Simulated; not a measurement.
Calculated with an electronic-structure code (gas phase, PBE0-D4/def2-TZVP geometries, no zero-point term in ΔE). CCSD(T)/CBS is the MP2 limit (def2-TZVPP, def2-QZVPP) plus CCSD(T) − MP2 in def2-TZVPP, frozen cores. This one scheme is used for every species. Functionals use def2-TZVPP. B3LYP here is the variant with VWN-RPA as its local correlation; programs differ in this. Elements past krypton have def2 core potentials. For Se, Sn outer-core shells are correlated without core-valence functions, which leaves a few kJ/mol of doubt a bond. Scalar relativity is left out up to krypton. Each species was taken in one conformer, which may not be the lowest.

`F[CH2][SnH2][Cl]` + H₂Se → `[Cl][SnH2][SeH]` + `CF`  (ligand exchange at the Sn–C bond)

```json
{"level": "PBE0-D4", "ΔE (kJ/mol)": "-117.5"}
{"level": "B3LYP-D4", "ΔE (kJ/mol)": "-116.1"}
{"level": "SCS-MP2/def2-TZVPP", "ΔE (kJ/mol)": "-116.1"}
{"level": "HF/def2-QZVPP", "ΔE (kJ/mol)": "-128.6"}
```

(1) What does CCSD(T)/CBS give? (Estimate.)

Largest T1 diagnostic among the species: 0.012.

## Answers

(1) The calculation gave: -118.5 kJ/mol. The listed levels differ from it by 1.0, 2.4, 2.4, -10.1 kJ/mol.

From PBE to PBE0 (25 % exact exchange), in def2-TZVPP and without D4, ΔE moves by −5.5 kJ/mol. In def2-TZVPP, CCSD(T) changes the Hartree–Fock value by +17.1 kJ/mol (the triples alone add +1.0 kJ/mol) and MP2 changes it by +10.0 kJ/mol.

CCSD(T)/CBS has its own doubt, a few kJ/mol and more with outer-core shells, so smaller differences from it don't rank the levels.

Wall-clock times of runs on species here (3 to 8 atoms): PBE0-D4/def2-TZVPP single point (4 runs), 0.55 to 2.9 s each; CCSD(T)/def2-TZVPP single point (4 runs), 1.4 s to 1.8 min each. They ran on 2 to 4 threads of AMD EPYC 7R13 or Arm Neoverse V1 (where recorded). Some hosts were shared, so the times are rough. The program was a development build.
